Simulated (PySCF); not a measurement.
COS, triplet, at a GFN2-xTB geometry (a higher spin typed on purpose: for a closed-shell molecule this is an excited state); PySCF with M06/def2-SV(P).

This input is right and runs as meant.

Input for PySCF:
```python
from pyscf import gto, scf, dft

mol = gto.Mole()
mol.atom = '''
    O    -1.61038921   -0.05734526   -0.06614538
    C    -0.58674147    0.48825900    0.14288258
    S     1.02522266   -0.15442449   -0.02050827
'''
mol.basis = 'def2-sv(p)'
mol.spin = 2
mol.verbose = 4
mol.build()

mf = dft.UKS(mol)
mf.xc = 'm06'
mf.kernel()
```

It converges to -511.13189 Eh.

Edit:
```diff
 mol.spin = 2
+mol.max_memory = 4
 mol.build()
```

Problem. Predict the outcome of the edited job.

Solution. max_memory was typed in GB, but PySCF reads MB. The program accepts it and gives the same energy as the correct input, -511.13189 Eh, so here the slip does no harm.

Edit:
```diff
 mf = dft.UKS(mol)
-mf.xc = 'm06'
+mf.xc = 'm006'
 mf.kernel()
```

Problem. What does the program do after this edit?

Solution. The functional is misspelt as m006. The program stops before any SCF cycle: `KeyError: "LibXCFunctional: name 'M006' not found."`.

Edit:
```diff
-    S     1.02522266   -0.15442449   -0.02050827
+S     1,02522266   -0.15442449   -0.02050827
 '''
```

Problem. What happens when this is run?

Solution. A coordinate of atom 3 has a decimal comma. The run ends without an error, but with the wrong result: -511.12175 Eh against -511.13189 Eh for the correct input (6.36 kcal/mol). Signs: nuclear repulsion 21.55 Eh in place of 76.37 Eh.

Edit:
```diff
-mf = dft.UKS(mol)
+mf = dft.RKS(mol)
 mf.xc = 'm06'
```

Problem. What happens when this is run?

Solution. A restricted method was typed for an open shell. The run ends without an error, but with the result of another method (restricted open-shell): -511.12999 Eh against -511.13189 Eh for the correct input (1.19 kcal/mol).
